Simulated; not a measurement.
Spin states of Si(Me)(OEt)3, started from a rough parent molecule geometry. Each multiplicity (1, 3) was relaxed separately from this start (or a copy with other small noise):

```xyz
29

C     -2.4918    -2.9076     0.9324
C     -2.2312    -1.4714     0.5136
O     -0.9026    -1.3338     0.0857
Si    -0.1732    -0.1138    -0.6626
C     -0.6816     0.1938    -2.4694
O     -0.4487     1.2122     0.2918
C      0.0521     2.4988     0.1462
C     -0.3934     3.3840     1.2919
O      1.4203    -0.4494    -0.8028
C      2.2258    -0.8844     0.2502
C      3.6941    -0.7299    -0.2695
H     -1.7479    -3.1794     1.7789
H     -3.4826    -2.9997     1.3410
H     -2.3129    -3.5638     0.1161
H     -2.9202    -1.2069    -0.2708
H     -2.4591    -0.7869     1.3754
H     -0.2200     1.0097    -2.8950
H     -0.5992    -0.7064    -3.0708
H     -1.8070     0.3992    -2.4997
H      1.1652     2.4348     0.1304
H     -0.2848     2.9445    -0.7643
H      0.0306     4.3550     1.2449
H     -1.4928     3.4364     1.3509
H     -0.0828     2.9506     2.2440
H      2.0454    -0.3095     1.1643
H      2.0247    -1.9686     0.4728
H      3.8253    -1.3402    -1.1364
H      4.3533    -1.1538     0.5220
H      3.8949     0.2865    -0.4114
```

Charge 0. Energies are electronic, without zero-point terms. Runs at multiplicity 5 are not shown (unconverged, doubtful or too high), so this orders the listed states alone. The multiplicity alone is fixed; the spatial state is the one that the search reached.

Q: Which multiplicity is lowest with PBE/def2-SVP (unrestricted), and by how much?

A: Singlet < triplet. The singlet lies lowest; the triplet follows 105.8 kcal/mol above it.

| state | ΔE (kcal/mol) | <S²> | point group | bonding | Hessian |
|---|---|---|---|---|---|
| singlet | 0.0 | 0.00 | C1 | same bonds, tetrahedral | very flat minimum (lowest mode 10 cm⁻¹; its symmetry is not resolved) |
| triplet | 105.8 | 2.00 | C1 | same bonds, four-coordinate with largest angles of 168° and 100°, trans O/O | minimum |

- singlet: distances Si4–O3 1.669 Å, Si4–C5 1.867 Å, Si4–O6 1.682 Å, Si4–O9 1.669 Å; angles at Si4 105, 106, 107, 112, 112, 114°.
- triplet: distances Si4–O3 1.703 Å, Si4–C5 2.062 Å, Si4–O6 1.806 Å, Si4–O9 1.789 Å; angles at Si4 87, 88, 95, 97, 100, 168°.
